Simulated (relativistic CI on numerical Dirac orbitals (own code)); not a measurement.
**Mt XCIX: computed level list**

These numbers are calculated, not measured: Dirac-Coulomb-Breit CI, orbitals from a KLI potential per configuration, a model potential for QED, unscaled Slater integrals (own radial code, finite nucleus).

Configurations in the expansion (outside the closed core [Ne]): 3s, 3p, 3d, 4s, 4p, 4d, 4f, 5s, 5p, 5d, 5f, 5g, 6s, 6p, 6d. Levels of other configurations are missing.

The lowest level is 3s 2S_1/2, with 100 % of that term; Hund's rules for 3s give 2S with J = 1/2, in agreement.

```
No.  Configuration  Term    J  E (10³ cm⁻¹)    %  Next component (%)  jj configuration (%)
  1             3s    2S  1/2             0  100                                  3s (100)
  2             3p   2P°  1/2          2397  100                               3p1/2 (100)
  3             3p   2P°  3/2         23696  100                               3p3/2 (100)
  4             3d    2D  3/2         26126  100                               3d3/2 (100)
  5             3d    2D  5/2         30129  100                               3d5/2 (100)
  6             4s    2S  1/2         71152  100                                  4s (100)
  7             4p   2P°  1/2         72114  100                               4p1/2 (100)
  8             4p   2P°  3/2         80792  100                               4p3/2 (100)
  9             4d    2D  3/2         81709  100                               4d3/2 (100)
 10             4d    2D  5/2         83440  100                               4d5/2 (100)
 11             4f   2F°  5/2         83857  100                               4f5/2 (100)
 12             4f   2F°  7/2         84621  100                               4f7/2 (100)
 13             5s    2S  1/2        102188  100                                  5s (100)
 14             5p   2P°  1/2        102660  100                               5p1/2 (100)
 15             5p   2P°  3/2        106990  100                               5p3/2 (100)
 16             5d    2D  3/2        107436  100                               5d3/2 (100)
 17             5d    2D  5/2        108328  100                               5d5/2 (100)
 18             5f   2F°  5/2        108538  100                               5f5/2 (100)
 19             5f   2F°  7/2        108932  100                               5f7/2 (100)
 20             5g    2G  7/2        108959  100                               5g7/2 (100)
 21             5g    2G  9/2        109189  100                               5g9/2 (100)
 22             6s    2S  1/2        118375  100                                  6s (100)
 23             6p   2P°  1/2        118640  100                               6p1/2 (100)
 24             6p   2P°  3/2        121097  100                               6p3/2 (100)
 25             6d    2D  3/2        121348  100                               6d3/2 (100)
 26             6d    2D  5/2        121864  100                               6d5/2 (100)
```

Energies count from the lowest computed level; ° marks odd parity. Filled j subshells are mostly left out of the jj labels.

The mean weight of the leading LS term, summed over parents, in these 26 levels is 100 %, and that of the leading jj configuration (from the same eigenvectors) 100 %.

At this charge energies of transitions that change n are usually good to better than 1 %, and those within a shell (Δn = 0) to a few per cent.

Run time: the calculation behind this took 0.73 s on one thread (processor not recorded).
